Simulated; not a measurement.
Consider the homolysis of the As–C bond: `O[SiH2]C[AsH2]` → `[AsH2]`• + `[CH2][SiH2]O`•.

Isolated molecules relaxed with PBE0-D4/def2-TZVP; ΔE leaves out vibrations. CCSD(T)/CBS is the MP2 limit (def2-TZVPP, def2-QZVPP) plus CCSD(T) − MP2 in def2-TZVPP, frozen cores. DFT in def2-TZVPP. Open shells (•) are unrestricted, without spin–orbit coupling. For As outer-core shells are correlated without core-valence functions, which leaves a few kJ/mol of doubt a bond. Scalar relativity is left out up to krypton. Each species was taken in one conformer, which may not be the lowest.

`O[SiH2]C[AsH2]`:

Z-matrix (Å, degrees):
```
Si
C 1 1.861
O 1 1.652 2 114.1
H 1 1.491 2 107.7 3 -122.9
H 1 1.482 2 109.2 3 117.4
As 2 1.981 1 111.8 3 -176.1
H 2 1.093 1 111.7 3 -56.4
H 2 1.093 1 112.2 3 64.2
H 3 0.957 1 117.9 2 -74.9
H 6 1.526 2 95.8 1 47.8
H 6 1.527 2 95.9 1 -44.3
```

`[AsH2]`•:

```xyz
3

As   -0.126   -0.695   -0.115
H     1.078    0.224   -0.307
H    -0.953    0.470    0.422
```

`[CH2][SiH2]O`•:

Z-matrix (Å, degrees):
```
Si
O 1 1.650
C 1 1.840 2 112.2
H 1 1.490 2 111.6 3 -121.4
H 1 1.485 2 104.2 3 120.7
H 2 0.958 1 117.1 3 58.2
H 3 1.087 1 122.5 2 42.2
H 3 1.086 1 122.8 2 -140.4
```

```tsv
level	ΔE (kJ/mol)	difference from CCSD(T)/CBS
r2SCAN-D4	261.2	-27.1
PBE0-D4	278.3	-10.0
ωB97X-V	283.6	-4.7
ωB97M-V	280.5	-7.8
B2PLYP	266.4	-21.9
PBE	275.3	-13.0
r2SCAN	258.5	-29.8
HF/def2-TZVPP	148.0	-140.3
MP2/def2-TZVPP	300.0	11.7
CCSD/def2-TZVPP	266.4	-21.9
CCSD(T)/def2-TZVPP	280.1	-8.2
HF/def2-QZVPP	146.9	-141.4
MP2/def2-QZVPP	304.3	16.0
HF/CBS(def2)	146.8	-141.5
MP2/CBS(def2)	308.1	19.8
CCSD/CBS(def2)	274.5	-13.8
CCSD(T)/CBS	288.3	0
```

Largest T1 diagnostic among the species: 0.012.

From PBE to PBE0 (25 % exact exchange), in def2-TZVPP and without D4, ΔE moves by −6.1 kJ/mol: exact exchange takes away binding that semilocal exchange gives to molecules. In def2-TZVPP, CCSD(T) changes the Hartree–Fock value by +132.1 kJ/mol (the triples alone add +13.8 kJ/mol) and MP2 changes it by +151.9 kJ/mol; breaking electron pairs costs correlation energy, which Hartree–Fock lacks. The D4 term adds +17.0 kJ/mol with B3LYP and +9.1 kJ/mol with PBE0; it sums over pairs of atoms, weighted by their polarisabilities, and B3LYP, whose exchange is more repulsive, gets the larger term.

B3LYP here is the variant with VWN-RPA as its local correlation; programs differ in this.

CCSD(T)/CBS has its own doubt, a few kJ/mol and more with outer-core shells, so smaller differences from it don't rank the levels.

Wall times of runs on species here (3 to 11 atoms): PBE0-D4/def2-TZVPP single point (3 runs), 1.4 to 3.1 s each on 2 to 4 threads; B97M-V/def2-TZVPP single point (2 runs), 4.2 to 8 s each on 2 threads; wB97M-V/def2-TZVPP single point (3 runs), 5 to 12 s each on 2 to 4 threads; CCSD(T)/def2-QZVPP single point, 9 s on one NVIDIA H100 GPU, with 2 threads; PBE0-D4/def2-TZVP relaxation (3 runs), 11 to 44 s each on 2 to 4 threads; CCSD(T)/def2-TZVPP single point (3 runs), 6.5 s to 3 min each on 2 to 4 threads. They ran on AMD EPYC 7R13 or Arm Neoverse V2 (where recorded). Some hosts and some GPUs were shared, and the program was a development build.
